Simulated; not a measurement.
All-electron atom: U in [Rn] 5f3 6d1 7s1 7p1 (not the ground configuration).

Method: non-relativistic Kohn-Sham, PBE, spin-unpolarised, spherical densities, point nucleus; relativity is left out, which matters for an element this heavy; computed with a radial shooting solver on a logarithmic mesh with Libxc functionals.

Energy parts (hartree):
part                       energy
total                 -25668.3365
kinetic                25663.1544
electron-nucleus      -60885.1260
Hartree                 9988.6986
exchange-correlation    -435.0636

Orbitals (lengths in bohr, moments of r in powers of bohr):
\begin{tabular}{lrrr}
orbital & occ. & eigenvalue (hartree) & <r^4> \\ \hline
1s & 2 & -3691.598 & 3.278e-07 \\
2s & 2 & -640.1075 & 0.00005131 \\
2p & 6 & -619.2752 & 0.00003181 \\
3s & 2 & -161.2181 & 0.001652 \\
3p & 6 & -151.0350 & 0.001433 \\
3d & 10 & -132.0140 & 0.0009152 \\
4s & 2 & -40.61269 & 0.03203 \\
4p & 6 & -35.91708 & 0.03298 \\
4d & 10 & -27.16609 & 0.03440 \\
4f & 14 & -15.05196 & 0.03554 \\
5s & 2 & -8.86967 & 0.5696 \\
5p & 6 & -7.05873 & 0.6931 \\
5d & 10 & -3.90115 & 1.155 \\
5f & 3 & -0.39572 & 8.814 \\
6s & 2 & -1.35540 & 14.50 \\
6p & 6 & -0.85281 & 24.36 \\
6d & 1 & -0.16638 & 182.4 \\
7s & 1 & -0.14476 & 882.6 \\
7p & 1 & -0.06838 & 2475 \\
\end{tabular}

The highest occupied level is 7p at -1.861 eV. Summed over all electrons, <r^2> = 129.9 bohr^2, which gives a Langevin (diamagnetic) susceptibility term of -103 x 10^-6 cm^3/mol. The electron density at the nucleus is 5.621e+05 e/bohr^3. Virial ratio -V/T = 2.00020.

Cost: the run behind this needed 0.22 s of wall time on one thread (processor not recorded).
